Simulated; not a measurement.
Am, 95 electrons, occupied as [Rn] 5f7 7s2. All-electron calculation, non-relativistic Kohn-Sham, r2SCAN, spin-unpolarised, spherical densities, point nucleus; meta-GGA in the generalised Kohn-Sham scheme; relativity is left out, which matters for an element this heavy. Program: a radial shooting solver on a logarithmic mesh with Libxc functionals.

Unscreened Slater integrals over Kohn-Sham orbitals (hartree).

| integral | value |
|---|---|
| F0(7s,7s) | 0.18499 |
| F0(7s,5f) | 0.23702 |
| G3(7s,5f) | 0.0076384 |
| F0(7s,6p) | 0.23077 |
| G1(7s,6p) | 0.012557 |
| F0(7s,6s) | 0.23285 |
| G0(7s,6s) | 0.0071249 |
| F0(5f,5f) | 0.76079 |
| F2(5f,5f) | 0.37529 |
| F4(5f,5f) | 0.24413 |
| F6(5f,5f) | 0.17892 |
| F0(5f,6p) | 0.56372 |
| F2(5f,6p) | 0.23372 |
| G2(5f,6p) | 0.13989 |
| G4(5f,6p) | 0.10470 |
| F0(5f,6s) | 0.61464 |
| G3(5f,6s) | 0.15089 |
| F0(6p,6p) | 0.48808 |
| F2(6p,6p) | 0.26716 |
| F0(6p,6s) | 0.51569 |
| G1(6p,6s) | 0.35424 |
| F0(6s,6s) | 0.54991 |

Derived for the open shells (J is the average intra-shell exchange parameter used in DFT+U). 5f: F4/F2 = 0.651, F6/F2 = 0.477, J = (286 F2 + 195 F4 + 250 F6)/6435 = 0.03103 hartree.

The calculation behind this took 0.13 s (wall time) on one thread (processor not recorded).
